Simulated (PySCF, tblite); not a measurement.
Species: C6H8O.
Bonds: O1–C2, C2–C3, C3–C4, C4–C5 (double), C5–C6, C6–C7 (double), C3–C7. Hydrogens: H8 on O1; H9, H10 on C2; H11 on C3; H12 on C4; H13 on C5; H14 on C6; H15 on C7.

Computed with GFN2-xTB (tblite), gas phase: nudged elastic band of 9 images (0 to 8), spring 0.2 eV/Å², climbing image at the end, force threshold 0.05 eV/Å. No saddle search or frequency run followed, so the top image need not be a first-order saddle, and its height can exceed the method's true barrier by a kcal/mol or more.

Path: rotation about C2–C3 (carbinol carbon (C–OH), allylic carbon), followed by the dihedral O1–C2–C3–C4.

Image 0 (start, dihedral 55°):
```
atom  x, y, z in Å
O1     -1.580    0.659   -1.279
C2     -1.341    1.063    0.042
C3     -0.072    0.436    0.647
C4      1.157    0.675   -0.177
C5      1.694   -0.497   -0.534
C6      0.895   -1.577    0.014
C7     -0.130   -1.062    0.704
H8     -1.531   -0.303   -1.318
H9     -2.200    0.813    0.684
H10    -1.238    2.151    0.005
H11     0.049    0.853    1.653
H12     1.500    1.660   -0.431
H13     2.576   -0.649   -1.130
H14     1.119   -2.620   -0.127
H15    -0.904   -1.595    1.227
```

Image 8 (end, +0.021 eV, dihedral 178°):
```
atom  x, y, z in Å
O1     -2.553    0.424   -0.191
C2     -1.255    0.930   -0.354
C3     -0.198    0.184    0.481
C4      1.183    0.719    0.252
C5      1.974   -0.259   -0.202
C6      1.207   -1.486   -0.304
C7     -0.051   -1.256    0.088
H8     -2.795    0.472    0.742
H9     -1.219    2.000   -0.100
H10    -1.025    0.816   -1.416
H11    -0.476    0.267    1.539
H12     1.444    1.746    0.431
H13     3.014   -0.179   -0.460
H14     1.616   -2.419   -0.647
H15    -0.870   -1.949    0.118
```

Problem. What do the inner images look like?

Solution. 
Image 1: +0.024 eV, dihedral 69°
```
atom  x, y, z in Å
O1     -1.692    0.503   -1.218
C2     -1.317    1.082    0.003
C3     -0.074    0.425    0.640
C4      1.191    0.694   -0.116
C5      1.741   -0.462   -0.502
C6      0.912   -1.561   -0.043
C7     -0.137   -1.074    0.630
H8     -1.784   -0.449   -1.087
H9     -2.153    1.038    0.718
H10    -1.105    2.130   -0.221
H11     0.008    0.807    1.664
H12     1.550    1.689   -0.301
H13     2.649   -0.590   -1.062
H14     1.138   -2.596   -0.227
H15    -0.930   -1.629    1.098
```

Image 2: +0.085 eV, dihedral 84°
```
atom  x, y, z in Å
O1     -1.835    0.390   -1.131
C2     -1.300    1.095   -0.044
C3     -0.084    0.404    0.622
C4      1.216    0.705   -0.062
C5      1.792   -0.432   -0.464
C6      0.948   -1.550   -0.087
C7     -0.134   -1.095    0.554
H8     -2.053   -0.503   -0.839
H9     -2.080    1.268    0.714
H10    -0.992    2.062   -0.449
H11    -0.040    0.743    1.662
H12     1.580    1.708   -0.184
H13     2.728   -0.535   -0.980
H14     1.187   -2.577   -0.301
H15    -0.939   -1.675    0.968
```

Image 3: +0.150 eV, dihedral 100°
```
atom  x, y, z in Å
O1     -1.986    0.311   -1.019
C2     -1.284    1.099   -0.096
C3     -0.097    0.377    0.601
C4      1.232    0.713   -0.008
C5      1.838   -0.404   -0.424
C6      0.990   -1.542   -0.127
C7     -0.126   -1.119    0.476
H8     -2.297   -0.485   -0.574
H9     -1.976    1.490    0.665
H10    -0.903    1.943   -0.676
H11    -0.097    0.665    1.658
H12     1.591    1.723   -0.075
H13     2.798   -0.478   -0.900
H14     1.249   -2.558   -0.363
H15    -0.936   -1.726    0.840
```

Image 4 (top): +0.183 eV, dihedral 116°
```
atom  x, y, z in Å
O1     -2.138    0.264   -0.877
C2     -1.268    1.092   -0.153
C3     -0.114    0.346    0.580
C4      1.240    0.719    0.050
C5      1.877   -0.373   -0.381
C6      1.033   -1.532   -0.165
C7     -0.117   -1.144    0.395
H8     -2.496   -0.411   -0.289
H9     -1.837    1.691    0.573
H10    -0.845    1.771   -0.896
H11    -0.168    0.583    1.649
H12     1.588    1.736    0.032
H13     2.858   -0.419   -0.818
H14     1.315   -2.537   -0.422
H15    -0.932   -1.775    0.700
```

Image 5: +0.165 eV, dihedral 131°
```
atom  x, y, z in Å
O1     -2.272    0.252   -0.718
C2     -1.255    1.072   -0.207
C3     -0.133    0.315    0.559
C4      1.238    0.725    0.104
C5      1.908   -0.345   -0.337
C6      1.071   -1.521   -0.200
C7     -0.109   -1.166    0.316
H8     -2.625   -0.297   -0.010
H9     -1.684    1.845    0.447
H10    -0.826    1.566   -1.082
H11    -0.243    0.507    1.632
H12     1.573    1.746    0.130
H13     2.906   -0.364   -0.735
H14     1.378   -2.513   -0.476
H15    -0.932   -1.814    0.555
```

Image 6: +0.109 eV, dihedral 147°
```
atom  x, y, z in Å
O1     -2.387    0.273   -0.541
C2     -1.245    1.038   -0.262
C3     -0.153    0.282    0.534
C4      1.229    0.729    0.157
C5      1.934   -0.317   -0.290
C6      1.109   -1.508   -0.235
C7     -0.099   -1.187    0.235
H8     -2.708   -0.132    0.272
H9     -1.521    1.953    0.285
H10    -0.848    1.328   -1.237
H11    -0.324    0.436    1.606
H12     1.548    1.752    0.229
H13     2.949   -0.309   -0.642
H14     1.443   -2.485   -0.532
H15    -0.931   -1.847    0.399
```

Image 7: +0.048 eV, dihedral 163°
```
atom  x, y, z in Å
O1     -2.481    0.327   -0.360
C2     -1.246    0.991   -0.313
C3     -0.174    0.243    0.505
C4      1.213    0.729    0.205
C5      1.957   -0.290   -0.241
C6      1.153   -1.495   -0.270
C7     -0.083   -1.212    0.156
H8     -2.759    0.108    0.537
H9     -1.366    2.006    0.096
H10    -0.916    1.073   -1.351
H11    -0.401    0.363    1.572
H12     1.509    1.754    0.329
H13     2.989   -0.252   -0.542
H14     1.518   -2.454   -0.590
H15    -0.917   -1.882    0.244
```

The largest changes of bonds and angles from start to top: C2–C3 1.540 → 1.558 Å, O1–C2–C3 113.2 → 114.8°, C2–C3–C7 112.9 → 114.5°, C2–C3–H11 107.3 → 108.6°. GFN2-xTB torsional profiles can miss by a kcal/mol or more and can put conformers in the wrong order.

Problem. What do single points at PBE0/pcSseg-1 (PySCF, no dispersion term) give on some images?

Solution. 
| image | GFN2-xTB E (eV) | DFT E (eV) | HOMO (eV) | LUMO (eV) | dipole (D) |
| --- | --- | --- | --- | --- | --- |
| 0 | 0.000 | 0.000 | -6.55 | -0.83 | 1.48 |
| 2 | 0.085 | 0.153 | -6.48 | -0.82 | 1.55 |
| 4 | 0.183 | 0.312 | -6.37 | -0.73 | 1.60 |
| 6 | 0.109 | 0.171 | -6.42 | -0.69 | 1.56 |
| 8 | 0.021 | 0.013 | -6.47 | -0.69 | 1.54 |

Energies count from image 0 at each level. At the GFN2-xTB top the DFT energy is 7.2 kcal/mol against 4.2; the geometries weren't optimised at the DFT level.

Wall time of the runs with 15 atoms in the input: PBE0/pcSseg-1 NMR shielding in PySCF (5 runs), 43 to 46 s each. They ran on one thread (processor not recorded). Each time covers all that its run computed.
